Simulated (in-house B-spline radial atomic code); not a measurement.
Radial electron density of Po LVII (Po56+), [Ar] 3d10. Computed with an all-electron radial atomic-structure program (B-spline basis): Dirac-Hartree-Fock, average of configuration, Fermi nucleus of rms radius 5.5628 fm.

Columns: r (bohr), 4πr²n(r) (electrons per bohr), bar.

```
0.000392    3.508 #
0.000463    4.535 #
0.000547    5.845 ##
0.000646    7.502 ##
0.000764    9.614 ###
0.000902    12.24 ####
 0.00107    15.61 ####
 0.00126     19.6 ######
 0.00149     24.6 #######
 0.00176    30.61 #########
 0.00207    37.56 ###########
 0.00245    46.01 #############
 0.00289    55.49 ################
 0.00342    66.25 ###################
 0.00403    77.54 ######################
 0.00477    89.44 ##########################
 0.00563    100.8 #############################
 0.00665    110.8 ################################
 0.00785    118.4 ##################################
 0.00927    122.8 ###################################
   0.011    123.3 ###################################
  0.0129    120.4 ##################################
  0.0153    114.8 #################################
   0.018    109.6 ###############################
  0.0213    107.5 ###############################
  0.0252    111.5 ################################
  0.0297    121.9 ###################################
  0.0351    136.5 #######################################
  0.0415    149.4 ###########################################
   0.049    153.6 ############################################
  0.0579    146.2 ##########################################
  0.0684    130.7 #####################################
  0.0807    117.3 ##################################
  0.0954      115 #################################
   0.113    123.9 ###################################
   0.133    131.3 ######################################
   0.157    123.2 ###################################
   0.186    94.61 ###########################
   0.219    58.05 #################
   0.259    26.65 ########
   0.306    8.923 ###
   0.361    2.097 #
   0.427   0.3132 
   0.504  0.02919 
   0.595 0.001522
```

On this grid the curve has 3 maxima, near 0.011, 0.049, 0.133 bohr.

The 3p3/2 radial function P(r) = rR(r), positive near the nucleus, with its small component Q(r) (sign convention: Q ≈ (P' + κP/r)/2c):

| r (bohr) | P | Q |
| --- | --- | --- |
| 0.000547 | 0.002862 | -0.0004495 |
| 0.000764 | 0.005356 | -0.0008423 |
| 0.00107 | 0.01004 | -0.00158 |
| 0.00149 | 0.01852 | -0.002917 |
| 0.00207 | 0.03379 | -0.005329 |
| 0.00289 | 0.06159 | -0.00973 |
| 0.00403 | 0.1105 | -0.0175 |
| 0.00563 | 0.1949 | -0.031 |
| 0.00785 | 0.3334 | -0.05337 |
| 0.011 | 0.5524 | -0.08938 |
| 0.0153 | 0.8558 | -0.141 |
| 0.0213 | 1.223 | -0.2081 |
| 0.0297 | 1.543 | -0.2793 |
| 0.0415 | 1.569 | -0.3249 |
| 0.0579 | 0.9746 | -0.3012 |
| 0.0807 | -0.3532 | -0.1825 |
| 0.113 | -1.941 | -0.004417 |
| 0.157 | -2.679 | 0.1209 |
| 0.219 | -2.051 | 0.1255 |
| 0.306 | -0.8426 | 0.05763 |
| 0.427 | -0.1585 | 0.01146 |
| 0.595 | -0.01051 | 0.0007832 |

A run of the calculation behind this took 0.57 s on one thread (processor not recorded).
